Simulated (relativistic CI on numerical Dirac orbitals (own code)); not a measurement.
# Inner-shell lines of Ts⁹¹⁺

Calculated at this level of theory: Dirac-Coulomb-Breit CI, separate exchange-only KLI orbitals for each configuration, QED by a radiative potential, valence Slater integrals scaled by 0.9 (own radial code, finite nucleus).

Configuration list (outside the closed core 2s2 2p6 3s2 3p6): 1s2 3d8, 1s 3d8 4p. Levels of other configurations are missing.

The table holds the strongest lines. The upper levels have an inner-shell vacancy. Auger decay, open to those above the ionisation limit, is not computed, and radiative decays to configurations outside the model are missing too. Absolute energies can be off by a few tenths of a per cent, and at this charge the scaling can make term splittings too narrow, so close lines can change order. LS names give the leading component, which can be well under half, for lower levels too. Brackets number the levels in order of energy.

| λ (Å) | Upper | Lower | A (s⁻¹) | gA (s⁻¹) |
| --- | --- | --- | --- | --- |
| 0.0579998 | 1s 3d8 4p 3G°_5 [10] | 1s2 3d8 3F_4 [1] | 3.78e+15 | 4.16e+16 |
| 0.0579993 | 1s 3d8 4p 3D°_3 [13] | 1s2 3d8 1D_2 [2] | 3.77e+15 | 2.64e+16 |
| 0.0579989 | 1s 3d8 4p 5D°_4 [11] | 1s2 3d8 3F_4 [1] | 3.59e+15 | 3.23e+16 |
| 0.0579976 | 1s 3d8 4p 3D°_3 [12] | 1s2 3d8 3F_4 [1] | 3.80e+15 | 2.66e+16 |
| 0.0579952 | 1s 3d8 4p 3H°_5 [23] | 1s2 3d8 1G_4 [6] | 3.79e+15 | 4.17e+16 |
| 0.0579944 | 1s 3d8 4p 3G°_4 [20] | 1s2 3d8 3F_3 [4] | 3.70e+15 | 3.33e+16 |
| 0.0579926 | 1s 3d8 4p 3D°_3 [24] | 1s2 3d8 3P_2 [5] | 3.28e+15 | 2.30e+16 |
| 0.0579919 | 1s 3d8 4p 3F°_4 [27] | 1s2 3d8 1G_4 [6] | 3.48e+15 | 3.13e+16 |
| 0.057989 | 1s 3d8 4p 3G°_3 [32] | 1s2 3d8 1G_4 [6] | 3.71e+15 | 2.60e+16 |
| 0.0579889 | 1s 3d8 4p 3G°_3 [36] | 1s2 3d8 3F_2 [8] | 3.78e+15 | 2.65e+16 |
| 0.0576281 | 1s 3d8 4p 3D°_3 [45] | 1s2 3d8 3F_4 [1] | 4.46e+15 | 3.12e+16 |
| 0.0576274 | 1s 3d8 4p 3G°_5 [46] | 1s2 3d8 3F_4 [1] | 9.71e+15 | 1.07e+17 |
| 0.0576271 | 1s 3d8 4p 3P°_2 [55] | 1s2 3d8 1D_2 [2] | 9.15e+15 | 4.57e+16 |
| 0.0576266 | 1s 3d8 4p 1P°_1 [59] | 1s2 3d8 1S_0 [3] | 1.03e+16 | 3.09e+16 |
| 0.0576263 | 1s 3d8 4p 3D°_3 [56] | 1s2 3d8 1D_2 [2] | 8.50e+15 | 5.95e+16 |
| 0.0576262 | 1s 3d8 4p 3D°_3 [48] | 1s2 3d8 3F_4 [1] | 4.70e+15 | 3.29e+16 |
| 0.0576262 | 1s 3d8 4p 3F°_4 [49] | 1s2 3d8 3F_4 [1] | 7.26e+15 | 6.54e+16 |
| 0.057626 | 1s 3d8 4p 1P°_1 [57] | 1s2 3d8 1D_2 [2] | 7.99e+15 | 2.40e+16 |
| 0.0576235 | 1s 3d8 4p 3F°_3 [72] | 1s2 3d8 1G_4 [6] | 5.69e+15 | 3.99e+16 |
| 0.0576229 | 1s 3d8 4p 3F°_4 [74] | 1s2 3d8 1G_4 [6] | 3.29e+15 | 2.96e+16 |
| 0.0576223 | 1s 3d8 4p 3D°_2 [63] | 1s2 3d8 3F_3 [4] | 6.44e+15 | 3.22e+16 |
| 0.0576215 | 1s 3d8 4p 3D°_3 [76] | 1s2 3d8 3P_2 [5] | 5.15e+15 | 3.61e+16 |
| 0.0576214 | 1s 3d8 4p 3P°_2 [77] | 1s2 3d8 3P_2 [5] | 8.35e+15 | 4.17e+16 |
| 0.0576212 | 1s 3d8 4p 3G°_4 [65] | 1s2 3d8 3F_3 [4] | 5.47e+15 | 4.92e+16 |
| 0.0576207 | 1s 3d8 4p 3F°_3 [68] | 1s2 3d8 3F_3 [4] | 4.61e+15 | 3.23e+16 |
| 0.0576206 | 1s 3d8 4p 1H°_5 [81] | 1s2 3d8 1G_4 [6] | 8.69e+15 | 9.56e+16 |
| 0.0576204 | 1s 3d8 4p 3D°_1 [79] | 1s2 3d8 3P_2 [5] | 7.68e+15 | 2.30e+16 |
| 0.0576201 | 1s 3d8 4p 3D°_2 [87] | 1s2 3d8 3P_1 [7] | 7.13e+15 | 3.56e+16 |
| 0.05762 | 1s 3d8 4p 3D°_1 [88] | 1s2 3d8 3P_1 [7] | 1.03e+16 | 3.09e+16 |
| 0.0576194 | 1s 3d8 4p 3G°_4 [69] | 1s2 3d8 3F_3 [4] | 2.96e+15 | 2.67e+16 |
| 0.057618 | 1s 3d8 4p 1G°_4 [89] | 1s2 3d8 1G_4 [6] | 6.42e+15 | 5.78e+16 |
| 0.0576169 | 1s 3d8 4p 3D°_1 [93] | 1s2 3d8 3F_2 [8] | 8.01e+15 | 2.40e+16 |
| 0.0576147 | 1s 3d8 4p 1P°_1 [99] | 1s2 3d8 3P_0 [9] | 1.03e+16 | 3.08e+16 |
| 0.0576138 | 1s 3d8 4p 3F°_2 [96] | 1s2 3d8 3F_2 [8] | 6.02e+15 | 3.01e+16 |
| 0.0576133 | 1s 3d8 4p 3G°_3 [97] | 1s2 3d8 3F_2 [8] | 8.30e+15 | 5.81e+16 |

Time and hardware: the calculation behind this took 0.28 s (wall time) on one thread (processor not recorded).
